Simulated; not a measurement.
Mt, 109 electrons, occupied as [Rn] 5f14 6d7 7s2 (a chosen configuration; the ground configuration is not known). Method: scalar-relativistic Kohn-Sham, exchange-only r2SCAN, spin-polarised, spherical densities, finite nucleus; open shells are filled with parallel spins first (spin-orbit coupling, left out, can overturn this in heavy ions); meta-GGA in the generalised Kohn-Sham scheme; Fermi nuclear charge, rms radius 6.02 fm (estimated from 0.836 A^(1/3) + 0.57 fm); computed with a radial shooting solver on a logarithmic mesh with Libxc functionals. Some entries of the table are withheld. Estimate them.

| orbital | occ. | eigenvalue (eV) | <r^2> (bohr^2) |
|---|---|---|---|
| 1s down | 1 | -178650.9 | 0.0001548 |
| 1s up | 1 | -178650.9 | 0.0001548 |
| 2s up | 1 | -35924.00 | 0.002258 |
| 2s down | 1 | -35923.87 | 0.002258 |
| 2p up | 3 | -27510.48 | 0.002286 |
| 2p down | 3 | -27510.36 | 0.002286 |
| 3s up | 1 | -9568.233 | 0.01463 |
| 3s down | 1 | -9568.218 | 0.01463 |
| 3p up | 3 | -7308.573 | 0.01720 |
| 3p down | 3 | -7308.554 | 0.01720 |
| 3d up | 5 | -5850.752 | 0.01465 |
| 3d down | 5 | -5850.680 | 0.01465 |
| 4s up | 1 | -2694.386 | 0.06549 |
| 4s down | 1 | -2694.303 | 0.06549 |
| 4p up | 3 | -1960.701 | 0.08151 |
| 4p down | 3 | -1960.645 | 0.08151 |
| 4d up | 5 | -1402.797 | 0.08803 |
| 4d down | 5 | -1402.716 | 0.08802 |
| 4f up | 7 | -873.6048 | 0.08044 |
| 4f down | 7 | -873.5193 | 0.08044 |
| 5s up | 1 | -675.2761 | 0.2580 |
| 5s down | 1 | -675.0085 | 0.2581 |
| 5p up | 3 | -435.4052 | 0.3414 |
| 5p down | 3 | -435.1901 | 0.3415 |
| 5d up | 5 | -234.7216 | 0.4431 |
| 5d down | 5 | -234.5398 | 0.4428 |
| 6s up | 1 | -113.1638 | 1.133 |
| 6s down | 1 | -112.2448 | 1.118 |
| 6p up | 3 | (1) | 1.813 |
| 5f up | 7 | (2) | 0.7088 |
| 6p down | 3 | (3) | 1.774 |
| 5f down | 7 | (4) | 0.6999 |
| 7s up | 1 | -8.2969 | 7.886 |
| 7s down | 1 | -6.4061 | 9.148 |
| 6d up | 5 | -6.1864 | 4.503 |
| 6d down | 2 | -3.5983 | 5.147 |

Answer. 
(1) 6p up eigenvalue (eV): -51.8698
(2) 5f up eigenvalue (eV): -49.8520
(3) 6p down eigenvalue (eV): -49.8112
(4) 5f down eigenvalue (eV): -49.4408

Time and hardware: the calculation behind this took 0.31 s on one thread (processor not recorded).
